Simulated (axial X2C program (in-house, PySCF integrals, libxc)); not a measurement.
**NhC with a deliberately poor setting**

Computed with an in-house all-electron X2C program for linear molecules (integrals from PySCF).

The run was started with this input:
```json
{"zs": [113, 6], "q": 0, "bas": ["dyall-v2z", "dyall-v2z"], "levels": ["PBE0", "HF", "BP86", "BLYP"], "cc": false, "r0": 2.03, "npts": 10, "nst": 2, "ntry": 6, "opt": {"pick": 1}}
```
```bash
python so2c_b.py task.json out
```

Keys: zs atomic numbers; q charge; bas basis sets; levels methods; cc coupled cluster on or off; r0 starting distance in Å; npts points on the curve; nst determinants followed; ntry starts of the search; pick rank of the determinant followed. HF also brings MP2.

Q: One numerical setting was spoiled on purpose. Which, and what came out?

A: An excited determinant was followed. States: spin-free M_S = 1/2, Λ = 0; 2c Ω = 1/2. The apparent results, which are not to be taken for properties of NhC:

| Hamiltonian | level | points converged | Re (Å) | ωe (cm⁻¹) | De (eV) | curve-fit residual (μEh) |
| --- | --- | --- | --- | --- | --- | --- |
| spin-free | PBE0 | 10 of 10 | 2.373 | 380 | 2.01 | 0.056 |
| spin-free | HF | 10 of 10 | 2.466 | 347 | 0.69 | 0.055 |
| spin-free | MP2 | 10 of 10 | 2.368 | 390 | 1.32 | 0.064 |
| spin-free | BP86 | 10 of 10 | 2.393 | 362 | 2.23 | 0.099 |
| spin-free | BLYP | 10 of 10 | 2.444 | 339 | 2.08 | 0.16 |
| 2c | PBE0 | 9 of 10 | 2.179 | 396 | 0.63 | 0.16 |
| 2c | HF | 10 of 10 | n/a | n/a | n/a | n/a |
| 2c | MP2 | 10 of 10 | 2.121 | 764 | 0.17 | 150 |
| 2c | BP86 | 10 of 10 | 2.205 | 380 | 0.94 | 2.1 |
| 2c | BLYP | 10 of 10 | 2.264 | 336 | 0.75 | 0.89 |

Time and hardware: 11 timed runs behind this (inputs of 2 atoms) took 2.8 to 47 s of wall time each (median 5.7 s), on one thread of Arm Neoverse V1. The hosts were shared, so the times are rough.
